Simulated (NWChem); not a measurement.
# GaH$_{5}$O$_{3}$; SMILES of its parts O.[OH][GaH][OH]

```xyz
9

Ga     0.3619     0.0008    -0.2775
H      0.8348     0.0018    -1.7646
O      0.3347    -1.4844     0.7666
H      0.8133    -2.2496     0.4382
O      0.3286     1.4858     0.7667
H      0.8040     2.2530     0.4384
O     -1.7328    -0.0036     0.0113
H     -1.6940     0.7714     0.6020
H     -1.6907    -0.7785     0.6020
```
Atoms are numbered in this order, from 1.

Geometry: optimised at PBE0/def2-SVP.

Give the principal values of the shielding tensors (ppm) of Ga1, O3, O7 from Hartree-Fock/6-31G* (spherical d), GIAO (NWChem), with their diamagnetic and paramagnetic parts as GIAO splits them.


```csv
atom,σ11,σ22,σ33,isotropic,diamagnetic,paramagnetic
Ga1,1648.0,1867.0,1976.5,1830.5,2639.1,-808.5
O3,270.9,323.4,340.1,311.5,390.5,-79.1
O7,243.5,304.7,308.9,285.7,394.4,-108.7
```
